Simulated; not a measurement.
Reactions of CH6O2Si2 (`O=C([SiH3])O[SiH3]`).

Gas-phase electronic energies from the program, PBE0-D4/def2-TZVP geometries. CBS: MP2 limit from def2 TZ/QZ plus the TZ coupled-cluster correction, frozen cores. This one scheme is used for every species. Functionals use def2-TZVPP. For As, Se outer-core shells are correlated without core-valence functions, which leaves a few kJ/mol of doubt a bond. Scalar relativity is left out up to krypton. Each species was taken in one conformer, which may not be the lowest.

| reaction | HF/CBS(def2) (kJ/mol) | r2SCAN-D4 (kJ/mol) | PBE0-D4 (kJ/mol) | ωB97M-V (kJ/mol) | CCSD(T)/CBS(def2) (kJ/mol) |
| --- | --- | --- | --- | --- | --- |
| `O=C([SiH3])O[SiH3]` + `C=C[SiH2]O` → `C=C[SiH2]O[SiH3]` + `O=CO[SiH3]` | -149 | -116 | -112 | -118 | -121 |
| `O=C([SiH3])O[SiH3]` + `NB(O)O[SiH3]` → `NB(O[SiH3])O[SiH3]` + `O=CO[SiH3]` | -126 | -101 | -98 | -103 | -103 |
| `O=C([SiH3])O[SiH3]` + `OCS[SiH3]` → `[SiH3]OCS[SiH3]` + `O=CO[SiH3]` | -120 | -92 | -89 | -97 | -97 |
| `O=C([SiH3])O[SiH3]` + H₂Se → `O=C([SeH])O[SiH3]` + SiH₄ | 10 | 0 | 2 | 8 | 9 |
| `O=C([SiH3])O[SiH3]` + `N[AsH2]` → `N[AsH][SiH3]` + `O=CO[SiH3]` | -39 | -41 | -45 | -38 | -40 |
| `O=C([SiH3])O[SiH3]` + `OBF` → `FBO[SiH3]` + `O=CO[SiH3]` | -128 | -96 | -90 | -98 | -99 |

Largest T1 diagnostic: 0.016, for `O=C([SiH3])O[SiH3]`.

Wall-clock times of runs on species here: PBE0-D4/def2-TZVP vibrational analysis (12 runs), 4.5 s to 4 min each. They ran on 2 to 4 threads of various AMD EPYC, Arm Neoverse and Intel Xeon processors (where recorded). Some shared hosts; development build.
